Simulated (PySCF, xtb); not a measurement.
In(H)2(Cl)(OMe2) (C₂H₈ClInO), SMILES COC.[InH2][Cl] (of its parts, which are bonded in the computed structure), neutral, multiplicity 1.

GFN2-xTB run with xtb at its own geometry gives an orbital gap of 5.68 eV and a dipole moment of 4.40 D.

Geometry optimised at PBE-D3(BJ)/def2-SVP. The def2 effective core potentials stand for the cores of In; spin–orbit coupling is left out.

Question: What does ωB97X/def2-TZVP (PySCF) give? (The exact figures need the calculation; the answer reports its results.)

Answer: gap 11.22 eV (levels -10.08 and 1.14 eV), dipole 4.11 D.
